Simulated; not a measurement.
`[CH3][Zn][N](C)C` + H₂ → `C[N](C)[ZnH]` + CH₄  (hydrogenolysis of a Zn–C bond)

Computed with an electronic-structure code on PBE0-D4/def2-TZVP structures; ΔE is electronic, products minus reactants. CBS: MP2 limit from def2 TZ/QZ plus the TZ coupled-cluster correction, frozen cores. This one scheme is used for every species. Functionals use def2-TZVPP. B3LYP here is the variant with VWN-RPA as its local correlation; programs differ in this. Scalar relativity is left out up to krypton. Each species was taken in one conformer, which may not be the lowest.

`[CH3][Zn][N](C)C`:

```xyz
14

C    -0.821   -1.338   -2.578
Zn   -0.296   -0.484   -0.933
N     0.197    0.322    0.621
C     0.083    1.732    0.865
C     0.750   -0.379    1.745
H    -1.399   -2.244   -2.378
H     0.051   -1.613   -3.175
H    -1.444   -0.668   -3.176
H     1.061    2.197    1.077
H    -0.342    2.255    0.003
H    -0.565    1.952    1.730
H     1.762   -0.020    2.000
H     0.134   -0.260    2.652
H     0.830   -1.452    1.548
```

H₂:

Z-matrix (Å, degrees):
```
H
H 1 0.746
```

`C[N](C)[ZnH]`:

```xyz
11

C    -0.167   -0.893    0.955
N    -0.042    0.228    0.064
C     0.365   -0.170   -1.255
Zn   -0.362    1.947    0.550
H    -0.477   -0.578    1.955
H    -0.912   -1.623    0.597
H     0.784   -1.440    1.065
H    -0.356   -0.865   -1.717
H     0.457    0.691   -1.923
H     1.341   -0.683   -1.248
H    -0.631    3.387    0.957
```

CH₄:

Cartesian coordinates in Å:
```
C 0.000 0.000 0.000
H -0.961 0.513 0.043
H 0.216 -0.280 -1.031
H -0.038 -0.896 0.619
H 0.782 0.663 0.368
```

| level | ΔE (kJ/mol) | difference from CCSD(T)/CBS |
| --- | --- | --- |
| revPBE-D4 | -38.8 | -1.4 |
| CAM-B3LYP-D4 | -48.3 | -10.9 |
| B2PLYP | -44.9 | -7.5 |
| BLYP | -46.9 | -9.5 |
| B3LYP | -49.8 | -12.4 |
| r2SCANh | -44.1 | -6.7 |
| BHLYP | -55.3 | -17.9 |
| CAM-B3LYP | -50.8 | -13.4 |
| LC-ωPBE | -46.3 | -8.9 |
| RPA@PBE/def2-TZVPP | -41.7 | -4.3 |
| HF/def2-SVP | -71.4 | -34.0 |
| MP2/def2-SVP | -42.5 | -5.1 |
| CCSD/def2-SVP | -52.1 | -14.7 |
| CCSD(T)/def2-SVP | -49.0 | -11.6 |
| HF/def2-TZVPP | -68.8 | -31.4 |
| MP2/CBS(def2) | -29.2 | 8.2 |
| CCSD(T)/CBS | -37.4 | 0 |

(1) What do rigid-rotor, harmonic-oscillator terms from PBE0-D4/def2-TZVP frequencies (298.15 K, 1 bar) make of the CCSD(T)/CBS value? (An estimate is asked.)

Largest T1 diagnostic among the species: 0.015.

## Answers

(1) Computed: ΔZPE = +15.0 kJ/mol, ΔH = -26.9 kJ/mol, ΔS = -12 J/(mol·K), ΔG = -23.5 kJ/mol. Modes under 50 cm⁻¹ make the entropy rough.

From r2SCAN to r2SCAN0 (25 % exact exchange), in def2-TZVPP and without D4, ΔE moves by −3.2 kJ/mol. In def2-TZVPP, CCSD(T) changes the Hartree–Fock value by +27.3 kJ/mol (the triples alone add +4.7 kJ/mol) and MP2 by +35.4 kJ/mol. At CCSD(T), def2-SVP lies −11.6 kJ/mol from the extrapolated value and def2-TZVPP −4.2 kJ/mol.

Wall-clock times of runs on species here (2 to 14 atoms): CCSD(T)/def2-SVP single point (2 runs), 0.1 to 0.2 s each on 2 threads; revPBE-D4/def2-TZVPP single point (4 runs), 0.1 to 5.5 s each on 2 to 4 threads; PBE0-D4/def2-TZVPP single point (4 runs), 0.05 to 7.5 s each on 2 to 4 threads; CAM-B3LYP-D4/def2-TZVPP single point (4 runs), 0.1 to 13 s each on 2 to 4 threads; LC-wPBE/def2-TZVPP single point (2 runs), 2.2 to 9 s each on 2 to 4 threads; PBE0-D4/def2-TZVP vibrational analysis (4 runs), 0.15 s to 2.3 min each on 2 to 4 threads, plus one NVIDIA H100 GPU for one of the runs. The processor was Arm Neoverse V2 (where recorded). Some hosts and some GPUs were shared, so the times are rough. The program was a development build.
